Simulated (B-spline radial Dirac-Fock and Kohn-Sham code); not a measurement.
## Magnetic form factor of the 4f shell of Md⁵⁴⁺

System: the Md⁵⁴⁺ ion in the configuration [Kr] 4d10 4f1.

Input of the calculation (task.json; shells as n, l, electrons):

```json
{"items": [{
  "Z": 101,
  "q": 54,
  "cfg": [[1, 0, 2], [2, 0, 2], [2, 1, 6], [3, 0, 2], [3, 1, 6], [3, 2, 10], [4, 0, 2], [4, 1, 6], [4, 2, 10], [4, 3, 1]],
  "A": 258,
  "rrms": 5.8921,
  "do": ["scatter"],
  "s": [0.0, 0.1, 0.12, 0.14, 0.17, 0.21, 0.25, 0.31, 0.38, 0.46, 0.56, 0.68, 0.83, 1.01, 1.23, 1.5, 1.82, 2.22, 2.7, 3.29, 4.0, 4.87, 5.93],
  "pz": [0, 0.1, 0.2, 0.3, 0.4, 0.5, 0.6, 0.8, 1.0, 1.2, 1.4, 1.6, 1.8, 2.0, 2.5, 3.0, 4.0, 5.0, 7.0, 10.0, 15.0, 20.0, 30.0, 40.0, 60.0, 100.0],
  "hv_scatter": [1000, 5000, 8047.8, 10000, 17479.3, 100000, 200000, 500000]
}]}
```

Command: `python xray_run.py task.json out`

Method: Dirac-Fock orbitals of the configuration average with a finite nucleus. Computed with a radial B-spline solver. ⟨j_K⟩ is the integral of the 4f radial density with the spherical Bessel function j_K(4πsr), s = sin θ/λ.

Hund's rules give S = 1/2, L = 3, J = 5/2 for 4f1, so g = 0.857, and the dipole approximation is F = ⟨j0⟩ + C₂⟨j2⟩ with C₂ = (2 − g)/g = 1.333.

| s (Å⁻¹) | ⟨j0⟩ | ⟨j2⟩ | ⟨j4⟩ | ⟨j6⟩ | F (dipole) |
| --- | --- | --- | --- | --- | --- |
| 0 | 1.0000 | 0.0000 | 0.0000 | 0.0000 | 1.0000 |
| 0.1 | 0.9945 | 0.0022 | 0.0000 | 0.0000 | 0.9974 |
| 0.12 | 0.9921 | 0.0032 | 0.0000 | 0.0000 | 0.9963 |
| 0.14 | 0.9892 | 0.0043 | 0.0000 | 0.0000 | 0.9950 |
| 0.17 | 0.9842 | 0.0063 | 0.0000 | 0.0000 | 0.9926 |
| 0.21 | 0.9759 | 0.0096 | 0.0000 | 0.0000 | 0.9887 |
| 0.25 | 0.9661 | 0.0135 | 0.0001 | 0.0000 | 0.9840 |
| 0.31 | 0.9483 | 0.0205 | 0.0002 | 0.0000 | 0.9756 |
| 0.38 | 0.9232 | 0.0302 | 0.0004 | 0.0000 | 0.9635 |
| 0.46 | 0.8894 | 0.0432 | 0.0008 | 0.0000 | 0.9470 |
| 0.56 | 0.8402 | 0.0617 | 0.0016 | 0.0000 | 0.9225 |
| 0.68 | 0.7729 | 0.0862 | 0.0033 | 0.0001 | 0.8879 |
| 0.83 | 0.6799 | 0.1184 | 0.0068 | 0.0002 | 0.8378 |
| 1.01 | 0.5619 | 0.1559 | 0.0134 | 0.0007 | 0.7697 |
| 1.23 | 0.4195 | 0.1946 | 0.0253 | 0.0020 | 0.6789 |
| 1.5 | 0.2633 | 0.2251 | 0.0446 | 0.0052 | 0.5634 |

Radial moments of the shell: ⟨r²⟩ = 0.07487, ⟨r⁴⟩ = 0.008740, ⟨r⁶⟩ = 0.001470 in powers of bohr.
